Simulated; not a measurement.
Problem. The radon ion Rn9+ is in [Xe] 4f14 5d9. Calculated with a radial shooting solver on a logarithmic mesh with Libxc functionals: scalar-relativistic Kohn-Sham, PBE, spin-polarised, spherical densities, finite nucleus; Fermi nuclear charge, rms radius of each element as measured or else 0.836 A^(1/3) + 0.57 fm. Open shells are filled with parallel spins first. One electron is removed from 5p, 4f, 5d, 5s in turn, with full relaxation. Which removal costs least, and what does each cost?

Solution. 5d 177.13 eV; 5p 262.88 eV; 5s 338.69 eV; 4f 364.37 eV. The 5d electron leaves first.

Cost: 5 timed runs behind this needed 0.34 to 0.35 s of wall time each (median 0.35 s), on one thread (processor not recorded).
